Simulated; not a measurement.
CH₆FGaSi (`F[CH2][GaH][SiH3]`). The species carries charge 0 and has multiplicity 1.

```xyz
10

F    -2.301   -2.029    0.178
C    -1.710   -0.772    0.206
Ga    0.256   -0.828   -0.119
Si    1.513    1.238   -0.129
H    -2.205   -0.145   -0.546
H    -1.923   -0.316    1.181
H     0.949   -2.215   -0.364
H     2.170    1.436   -1.452
H     2.586    1.198    0.904
H     0.666    2.433    0.141
```

Problem. List the harmonic frequencies (cm⁻¹, unscaled) at PBE0-D4/def2-TZVP. (An estimate is asked.)

Solution. The program gave: 32, 63, 76, 240, 329, 342, 429, 440, 549, 634, 655, 862, 934, 942, 1056, 1245, 1273, 1448, 1961, 2199, 2208, 2213, 3017, 3066.

Problem. Is this a minimum?

Solution. Yes, all 24 modes are real.

Problem. Give the ideal-gas thermochemistry at 298.15 K and 1 bar (rigid rotor, harmonic oscillator; point group Cs, symmetry number 1).

Solution. Zero-point energy 156.8 kJ/mol; H(298) − E = 179.7 kJ/mol; entropy 374.9 J/(mol·K), of which translation 170.0, rotation 113.4, vibration 91.5; G(298) − E = 67.9 kJ/mol. Modes under 100 cm⁻¹ are hindered rotations or soft bends, so the harmonic entropy is rough.

Problem. And at 400, 500, 600, 800 and 1000 K?

Solution. 
| T (K) | H − E (kJ/mol) | S (J/mol/K) | G − E (kJ/mol) |
| --- | --- | --- | --- |
| 400 | 192.1 | 410.6 | 27.9 |
| 500 | 206.0 | 441.5 | -14.8 |
| 600 | 221.1 | 469.1 | -60.3 |
| 800 | 254.6 | 517.1 | -159.1 |
| 1000 | 291.2 | 557.9 | -266.7 |

Problem. Rotational constants (cm⁻¹)?

Solution. 0.3811, 0.04824, 0.04382.

Wall-clock times of runs on this molecule (10 atoms): PBE0-D4/def2-TZVP relaxation, 54 s; PBE0-D4/def2-TZVP vibrational analysis, 2 min. They ran on 4 threads of Arm Neoverse V1. The hosts were shared with other jobs. The program was a development build.
